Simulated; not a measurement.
`O=C(O)[CH2][GeH3]` + ethanol → `OC[CH2][GeH3]` + acetic acid  (formal exchange of groups at a Ge–C bond)

Gas-phase electronic energies from the program, PBE0-D4/def2-TZVP geometries. CBS: MP2 limit from def2 TZ/QZ plus the TZ coupled-cluster correction, frozen cores. DFT in def2-TZVPP. B3LYP here is the variant with VWN-RPA as its local correlation; programs differ in this. For Ge outer-core shells are correlated without core-valence functions, which leaves a few kJ/mol of doubt a bond. Scalar relativity is left out up to krypton. One conformer a species, not always the lowest.

(1) Is it downhill or uphill in electronic energy at CCSD(T)/CBS, and by how much? (Estimate.)

(2) What do these levels give: r2SCAN-D4, PBE0-D4, B2PLYP, B3LYP, CCSD/def2-TZVPP, MP2/def2-QZVPP? (Estimate.)

Largest T1 diagnostic among the species: 0.015.

## Answers

(1) The calculation gave: Uphill: ΔE = +4.8 kJ/mol.

(2) The calculation gave: r2SCAN-D4 7.2, PBE0-D4 6.7, B2PLYP 6.3, B3LYP 6.3, CCSD/def2-TZVPP 5.7, MP2/def2-QZVPP 5.7 kJ/mol.

Wall-clock times of runs on species here (8 to 12 atoms): PBE0-D4/def2-TZVPP single point (4 runs), 1.1 to 3.3 s each; CCSD(T)/def2-TZVPP single point (4 runs), 15 s to 4.1 min each. They ran on 2 to 4 threads of Arm Neoverse V1 or Arm Neoverse V2 (where recorded). Some hosts were shared, and the program was a development build.
